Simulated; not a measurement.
Values are calculated unless marked as measured or tabulated.
Zn4+, 26 electrons, occupied as [Ar] 3d7 4s1 (not the ground configuration). Level of theory: scalar-relativistic Kohn-Sham, LDA (Slater exchange, Perdew-Wang correlation), spin-polarised, spherical densities, finite nucleus; open shells are filled with parallel spins first; Fermi nuclear charge, rms radius 3.9283 fm (a radial shooting solver on a logarithmic mesh with Libxc functionals).

Radial electron density D(r) = 4 pi r^2 rho(r):

```
   r/bohr * D(r) (the largest magnitude, 42.1, reaches the edge; | marks zero)
 0.002481 | *
  0.00282 | *
 0.003205 |  *
 0.003642 |   *
  0.00414 |    *
 0.004705 |     *
  0.00539 |      *
 0.006127 |        *
 0.006963 |          *
 0.007914 |            *
 0.008995 |              *
  0.01022 |                 *
  0.01171 |                     *
  0.01331 |                         *
  0.01513 |                            *
   0.0172 |                                *
  0.01954 |                                    *
  0.02221 |                                        *
  0.02545 |                                           *
  0.02892 |                                              *
  0.03287 |                                               *
  0.03736 |                                               *
  0.04246 |                                              *
  0.04865 |                                            *
  0.05529 |                                         *
  0.06284 |                                       *
  0.07142 |                                     *
  0.08118 |                                      *
  0.09226 |                                        *
   0.1057 |                                            *
   0.1201 |                                                *
   0.1365 |                                                    *
   0.1552 |                                                      *
   0.1764 |                                                     *
   0.2005 |                                                 *
   0.2297 |                                         *
    0.261 |                                  *
   0.2967 |                           *
   0.3372 |                        *
   0.3832 |                        *
   0.4391 |                           *
    0.499 |                             *
   0.5672 |                              *
   0.6446 |                            *
   0.7326 |                        *
   0.8327 |                   *
    0.954 |             *
    1.084 |        *
    1.232 |     *
    1.401 |   *
    1.592 | *
    1.809 |*
    2.073 |*
    2.356 |*
    2.677 *
    3.043 *
    3.459 *
    3.931 *
    4.504 *
    5.119 *
```

D(r) has 3 maxima, at r = 0.0353, 0.159, 0.558 bohr, and minima at 0.0749, 0.359 bohr, inside which lie 2.09, 10.87 electrons.

The run behind this took 0.18 s of wall time on one thread (processor not recorded).
